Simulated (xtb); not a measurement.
B(Me)(Et)(OH) (C₃H₉BO), SMILES CCB(C)O. All values are semi-empirical tight-binding results from xtb (GFN2-xTB unless named), good for trends rather than for accurate numbers. The structure is a stationary point at GFN2-xTB. The values are those of a single conformer.

Optimised geometry:

Bond lengths (Å): B1–C2 1.594, B1–C6 1.597, B1–O13 1.340, C2–H3 1.088, C2–H4 1.088, C2–H5 1.090, C6–C7 1.529, C6–H8 1.092, C6–H9 1.094, C7–H10 1.087, C7–H11 1.088, C7–H12 1.089, O13–H14 0.958. Bond angles (°): C2–B1–C6 121.8, C2–B1–O13 122.1, C6–B1–O13 116.1, B1–C2–H3 110.6, B1–C2–H4 111.5, B1–C2–H5 113.2, H3–C2–H4 106.3, H3–C2–H5 107.4, H4–C2–H5 107.6, B1–C6–C7 115.9, B1–C6–H8 109.8, B1–C6–H9 107.8, C7–C6–H8 109.0, C7–C6–H9 108.3, H8–C6–H9 105.6, C6–C7–H10 110.8, C6–C7–H11 110.5, C6–C7–H12 110.8, H10–C7–H11 108.2, H10–C7–H12 108.3, H11–C7–H12 108.2, B1–O13–H14 117.1.
Charge 0, spin multiplicity 1.

```json
{
  "orbital_gap": "5.68 eV",
  "dipole_moment": "1.59 D",
  "zero_point_energy": "75.1 kcal/mol",
  "G − E(el) at 298.15 K (modified RRHO)": "55.9 kcal/mol",
  "static polarisability (D4 model)": "55.5 bohr³",
  "solvation energy, GFN2-xTB/ALPB(water)": "-3.8 kcal/mol",
  "solvation energy, GFN2-xTB/ALPB(ether)": "-6.2 kcal/mol"
}
```

Q: Give the IR lines (harmonic; lines under 4 % of the strongest left out, lines within 3 cm⁻¹ merged). (An estimate is asked for; the answer gives what the named calculation found.)

A: ν (cm⁻¹): 363 (w), 622 (s), 861 (s), 928 (s), 993 (w), 1015 (m), 1186 (vs), 1236 (w), 1274 (s), 1340 (vs), 1391 (w), 2949 (m), 2988 (w), 3009 (m), 3018 (m), 3024 (w), 3031 (m), 3041 (m) (against the strongest line: vs over 80 %, s over 45 %, m over 15 %, w over 4 %, vw less)

Computed atomic charges and the Wiberg bond orders between heavy atoms:
charges (e) B1 0.34, C2 -0.20, H3 0.04, H4 0.04, H5 0.02, C6 -0.14, C7 -0.10, H8 0.04, H9 0.04, H10 0.03, H11 0.03, H12 0.03, O13 -0.44, H14 0.30. Bond orders B1–C2 1.00, B1–C6 0.99, C6–C7 1.02, B1–O13 1.27.
